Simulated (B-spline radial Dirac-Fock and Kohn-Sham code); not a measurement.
ΔSCF core binding energies without Breit or QED terms, calculated with a radial B-spline solver.

A sound run for neutral rutherfordium in the configuration 1s2 2s2 2p6 3s2 3p6 3d10 4s2 4p6 4d10 4f14 5s2 5p6 5d10 5f14 6s2 6p6 6d2 7s2 (predicted ground configuration): The ground state converged in 12 iterations, with total energy -38692.68630 Ha, virial ratio 1.75450 and highest orbital energy -5.12 eV. ΔSCF binding energies: K (1s) 157948.7 eV, L3 (2p3/2) 22964.5 eV, M5 (3d5/2) 5029.9 eV.

A second run, with one unsound setting: The ground state converged in 14 iterations, with total energy -40213.11646 Ha, virial ratio 1.23887 and highest orbital energy -4.60 eV. ΔSCF binding energies: K (1s) 73355.7 eV, L3 (2p3/2) 23650.2 eV, M5 (3d5/2) 4881.0 eV.

```
iter   energy (Ha)        error
   1   -40156.73586370  3.14e+01
   2   -40089.89216569  1.82e+00
   3   -40201.16634417  7.69e-01
   4   -40212.07648674  3.14e-01
   5   -40212.51870329  1.27e-01
   6   -40212.81828874  1.19e-01
   7   -40213.10562752  1.80e-02
   8   -40213.11561583  4.78e-03
   9   -40213.11642023  6.47e-04
  14   -40213.11646010  2.25e-07
```

Question: Which fault fits the second run best?
A. functional not served
B. too few iterations
C. speed of light below Z
D. too few quadrature points

Answer: C. The input had c_factor = 0.6701: c_factor makes c so small that Zα exceeds 1, so any numbers that come out have no meaning.
